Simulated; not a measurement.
# Molecular dynamics of CH6NPSi

input.yaml

```yaml
crystal:
  periodic: [false, false, false]
  atoms:
    - { symbol: P, position_ang: [0.240873, 1.824566, -0.678592] }
    - { symbol: "N", position_ang: [-0.278892, 0.110001, -0.794339] }
    - { symbol: C, position_ang: [-0.701044, -0.587812, 0.502082] }
    - { symbol: Si, position_ang: [0.815462, -1.20439, -0.296519] }
    - { symbol: H, position_ang: [0.455134, 1.885799, 0.722945] }
    - { symbol: H, position_ang: [-1.068043, 2.33218, -0.529117] }
    - { symbol: H, position_ang: [-1.662289, -1.112212, 0.427216] }
    - { symbol: H, position_ang: [-0.626426, -0.012788, 1.435995] }
    - { symbol: H, position_ang: [0.835737, -2.374763, -1.137194] }
    - { symbol: H, position_ang: [2.072589, -0.911781, 0.350522] }
basis:
  gaussian: { orbitals: STO-3G }
hamiltonian:
  xc: pbe0
md:
  timestep: 0.5
  n_steps: 327
  ensemble: nve
  temperature: 500.0
  initial_velocities: maxwell_boltzmann
  seed: 195678
  masses: [{ species: H, mass: 10.0 }]
scf:
  lower_state_search: "off"
```

Run as:

```bash
$ dft run input.yaml --threads 1 --pin off --max-ram 2048MiB --backend cpu --events-out ev --progress --plain --runs-dir out
```

It starts from a relaxed structure.

Output, in part (step lines, the closing report, with atoms numbered from 0):

```
md step     0: t =     0.00 fs  T =   500.0 K  F+E_penalty+E_count = -19551.37508721 eV  E_kin = 0.517040 eV  conserved = -19550.85804722 eV  (12 SCF iters)
md step     1: t =     0.50 fs  T =   497.8 K  F+E_penalty+E_count = -19551.37284172 eV  E_kin = 0.514797 eV  conserved = -19550.85804459 eV  (14 SCF iters)
md step     2: t =     1.00 fs  T =   491.5 K  F+E_penalty+E_count = -19551.36628070 eV  E_kin = 0.508248 eV  conserved = -19550.85803284 eV  (14 SCF iters)
md step     3: t =     1.50 fs  T =   481.2 K  F+E_penalty+E_count = -19551.35559875 eV  E_kin = 0.497587 eV  conserved = -19550.85801211 eV  (14 SCF iters)
md step     4: t =     2.00 fs  T =   467.2 K  F+E_penalty+E_count = -19551.34113155 eV  E_kin = 0.483148 eV  conserved = -19550.85798325 eV  (14 SCF iters)
md step     5: t =     2.50 fs  T =   450.1 K  F+E_penalty+E_count = -19551.32334411 eV  E_kin = 0.465397 eV  conserved = -19550.85794724 eV  (14 SCF iters)
md step     6: t =     3.00 fs  T =   430.2 K  F+E_penalty+E_count = -19551.30281393 eV  E_kin = 0.444908 eV  conserved = -19550.85790553 eV  (14 SCF iters)
md step     7: t =     3.50 fs  T =   408.4 K  F+E_penalty+E_count = -19551.28020826 eV  E_kin = 0.422348 eV  conserved = -19550.85785981 eV  (14 SCF iters)
[... lines left out ...]
md step   324: t =   162.00 fs  T =   193.2 K  F+E_penalty+E_count = -19551.05754833 eV  E_kin = 0.199755 eV  conserved = -19550.85779344 eV  (13 SCF iters)
md step   325: t =   162.50 fs  T =   204.9 K  F+E_penalty+E_count = -19551.06967472 eV  E_kin = 0.211860 eV  conserved = -19550.85781470 eV  (13 SCF iters)
md step   326: t =   163.00 fs  T =   216.0 K  F+E_penalty+E_count = -19551.08117466 eV  E_kin = 0.223340 eV  conserved = -19550.85783445 eV  (13 SCF iters)
md step   327: t =   163.50 fs  T =   226.2 K  F+E_penalty+E_count = -19551.09173087 eV  E_kin = 0.233879 eV  conserved = -19550.85785197 eV  (13 SCF iters)
Total energy: -19551.09174744 eV, -718.4893695125 hartree
Atom 0 at     0.307164     1.808563    -0.637597 Å, force    -0.415733    -0.159923     1.572097 eV/Å
Atom 1 at    -0.302104     0.118219    -0.635379 Å, force     0.723316    -0.227278    -0.915772 eV/Å
Atom 2 at    -0.675692    -0.620661     0.617721 Å, force     0.140598    -0.156857     0.981617 eV/Å
Atom 3 at     0.822598    -1.225530    -0.275342 Å, force    -1.397501    -0.374201    -1.460804 eV/Å
Atom 4 at    -0.086503     1.997806     0.728995 Å, force     0.574376     0.390711    -0.407059 eV/Å
Atom 5 at    -0.889423     2.418934    -1.031325 Å, force    -0.428230     0.065593    -0.339284 eV/Å
Atom 6 at    -1.674885    -1.111880     0.626054 Å, force     0.501305     0.122351    -0.286248 eV/Å
Atom 7 at    -0.511994    -0.126452     1.602425 Å, force    -0.016061    -0.013495    -0.378042 eV/Å
Atom 8 at     0.788539    -2.172038    -1.394996 Å, force    -0.050737     0.040768     0.729802 eV/Å
Atom 9 at     2.157660    -1.063055     0.191213 Å, force     0.368666     0.312331     0.503694 eV/Å
Dipole moment:     0.181689    -0.050366     0.256918 e Å
```

The steps, from the saved trajectory:

```
time (fs)  T (K)  potential energy less start (eV)  conserved less start (meV/atom)
        0    500                             0.000                             0.00
        5    338                             0.168                             0.03
       10    223                             0.287                             0.04
       15    284                             0.224                             0.02
       20    225                             0.285                             0.03
       25    151                             0.361                             0.04
       30    258                             0.250                             0.02
       35    294                             0.213                             0.02
       40    212                             0.298                             0.04
       45    269                             0.239                             0.02
       50    298                             0.209                             0.02
       55    214                             0.296                             0.04
       60    246                             0.263                             0.03
       65    332                             0.174                             0.01
       70    236                             0.273                             0.03
       75    186                             0.325                             0.04
       80    286                             0.221                             0.02
       85    266                             0.242                             0.02
       90    181                             0.330                             0.04
       95    266                             0.242                             0.03
      100    333                             0.173                             0.01
      105    227                             0.283                             0.03
      110    192                             0.319                             0.03
      115    228                             0.282                             0.02
      120    206                             0.305                             0.03
      125    222                             0.288                             0.03
      130    300                             0.207                             0.02
      135    284                             0.224                             0.02
      140    238                             0.271                             0.03
      145    259                             0.250                             0.02
      150    209                             0.301                             0.02
      155    120                             0.394                             0.04
      160    147                             0.365                             0.03
```

The run went to its last step. The conserved energy stayed within 0.048 meV per atom of its start (net change 0.02 meV per atom), so the integration is sound. Over the second half the temperature averaged 0.46 of the 500 K drawn at the start: a run that starts near a minimum puts about half its kinetic energy into the potential. A run of 0.16 ps of so small a system gives no equilibrium averages. Limits of this set-up: minimal basis.

The same pairs are bonded in the first frame and the last. Pairs count as bonded within 1.25 times the sum of covalent radii (0.12 Å more for H–H).

Last frame:

```xyz
10
Properties=species:S:1:pos:R:3
P 0.307 1.809 -0.638
N -0.302 0.118 -0.635
C -0.676 -0.621 0.618
Si 0.823 -1.226 -0.275
H -0.086 1.998 0.729
H -0.889 2.419 -1.031
H -1.675 -1.112 0.626
H -0.512 -0.127 1.602
H 0.788 -2.172 -1.395
H 2.158 -1.063 0.191
```

Time of the run: 9.1 min on 1 thread of Intel(R) Xeon(R) Platinum 8259CL CPU @ 2.50GHz (Skylake/Cascade Lake), with other jobs on the host, peak memory 0.11 GiB.
